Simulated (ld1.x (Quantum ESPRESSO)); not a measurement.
## PBE TM dataset for Al (Z = 13), scalar-relativistic all-electron reference.

aluminium, norm-conserving Troullier–Martins (Kleinman–Bylander form), made with ld1.x (Quantum ESPRESSO) 7.5 (PBE, scalar-relativistic). Core [He], reference 2s2 2p6 3s2 3p1. Waves: 2s (bound): rc 0.90 bohr; 2p (bound): rc 1.00 bohr; 3d channel at 0.1 Ry: rc 0.90 bohr. Local part: all-electron potential smoothed inside 0.70 bohr (lloc = -1). Core correction: a·sin(br)/r model core inside 0.75 bohr.

Occupied shells without a wave of their own: 3p, 3s. They enter only through the test configuration that unscreens the potential, and ld1.x also counts them in the model core charge.

All-electron outer shells of the reference configuration (PBE, scalar-relativistic, ld1.x):

| shell | level (eV) | outermost node (bohr) | outermost maximum (bohr) |
| --- | --- | --- | --- |
| 1s | -1511.14 | – | 0.08 |
| 2s | -108.17 | 0.16 | 0.50 |
| 2p | -69.64 | – | 0.43 |
| 3s | -7.75 | 0.80 | 2.09 |
| 3p | -2.71 | 0.82 | 2.64 |

Results:

- Cutoffs needed: 180 Ry and over 300 Ry (the cutoffs (Ry, on a coarse ladder) from which the occupation-weighted sum of valence levels, in a spherical-Bessel basis at the reference potential, stays within 10 and 1 mRy of its value at 400 Ry)
- Ghost test: no extra level below or beside the all-electron valence levels (s, p, d, f tested) (spherical-Bessel basis up to 400 Ry, 20 bohr box)
- Largest excitation error: -1979 meV (all-electron minus pseudo) for 2s2 2p6 3s0 3p0, out of 7 test configurations

ld1.x takes every shell without a wave as core, so the model core holds the 3p, 3s electrons as well and exchange and correlation see them twice. This cancels in the reference configuration, but the file is broken for other ones, and its errors say nothing about a proper core correction.

Generation and tests took about 1.3 s on one core of a shared server CPU.
